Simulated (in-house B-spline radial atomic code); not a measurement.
## Bk3+: [Rn] 5f7 9p1 (an excited or competing configuration)

Level of theory: Dirac-Hartree-Fock, average of configuration, Fermi nucleus of rms radius 5.81532 fm; calculated with a radial B-spline atomic code at the basis-set limit.

Screening seen three ways: the hydrogenic charge with the same mean radius, Z_r = [3n² - l(l+1)]/(2<r>), the one with the same energy, Z_e = n√(-2ε), and Slater's rules. Values are occupation-weighted means over j. An effective charge above Z reflects the relativistic contraction of the inner shells.

```csv
shell,electrons,ε (eV),<r> (bohr),Z_r,Z_e,Slater
1s,2,-132600,0.0126,119.03,98.72,96.70
2s,2,-25510,0.05201,115.37,86.60,92.85
2p,6,-21287,0.0491,101.84,79.11,92.85
3s,2,-6670.4,0.1356,99.52,66.43,85.75
3p,6,-5479,0.1401,89.22,60.20,85.75
3d,10,-4317.9,0.1296,81.03,53.44,75.85
4s,2,-1831.3,0.2934,81.79,46.41,69.25
4p,6,-1431.3,0.3153,72.94,41.03,69.25
4d,10,-994.13,0.3289,63.85,34.19,57.85
4f,14,-571.87,0.3213,56.02,25.93,46.45
5s,2,-464.95,0.6053,61.96,29.23,39.35
5p,6,-333.76,0.6764,53.96,24.76,39.35
5d,10,-182.36,0.7898,43.68,18.31,25.85
6s,2,-105.38,1.317,41.00,16.70,13.30
6p,6,-68.875,1.57,33.76,13.50,13.30
5f,7,-51.877,1.103,28.56,9.76,16.90
9p,1,-7.8579,10.27,11.74,6.84,4.00
```

The least bound orbital is 9p3/2 at -7.711 eV, and it is also the most diffuse (<r> = 10.46 bohr).

Spin-orbit splittings of the orbital energies (j = l + 1/2 above j = l - 1/2 when positive): 2p 5001 eV, 3p 1179 eV, 3d 230 eV, 4p 319.4 eV, 4d 57.96 eV, 4f 15.56 eV, 5p 79.92 eV, 5d 12.29 eV, 6p 15.16 eV, 5f 1.635 eV, 9p 0.4395 eV.

For the 1s electron the small component carries 14.4 % of the norm, the zero-frequency Breit interaction raises the level by 616.2 eV, self-energy by 435.9 eV, and vacuum polarisation lowers it by 117.9 eV.

Cost: the run behind this took 2.1 s of wall time on one thread (processor not recorded).
